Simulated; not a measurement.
The numbers below are computed, except where a source is named.
The magnesium ion Mg2+, 10 electrons, occupied as [Ne] (the NIST ground configuration).

Code: a radial shooting solver on a logarithmic mesh with Libxc functionals. Model: non-relativistic Kohn-Sham, RPBE, spin-polarised, spherical densities, point nucleus.

Energy parts (eV):
total: -5421.106
kinetic: 5411.990
electron-nucleus: -12785.519
Hartree: 2388.805
exchange-correlation: -436.381

Orbitals (lengths in bohr, moments of r in powers of bohr):
orbital,occ.,eigenvalue (eV),<1/r>,<r>
1s,2,-1278.222,11.59,0.1308
2s,2,-99.7464,2.099,0.6959
2p,6,-66.6557,1.962,0.6843

The highest occupied level is 2p at -66.656 eV. For comparison, the ionisation energy in NIST's Atomic Spectra Database is 80.144 eV (measured). In exact Kohn-Sham theory the highest level is minus the ionisation energy, but local and semilocal functionals leave it too shallow, through self-interaction and a potential that decays too fast; potentials with the right tail come closer. The electron density at the nucleus is 1095 e/bohr^3. The density falls to 0.001 e/bohr^3 at r = 2.22 bohr. Virial ratio -V/T = 2.00168. Summed over all electrons, <r^2> = 4.805 bohr^2, which gives a Langevin (diamagnetic) susceptibility term of -3.81 x 10^-6 cm^3/mol.

Cost: the run behind this took 0.08 s on one thread (processor not recorded).
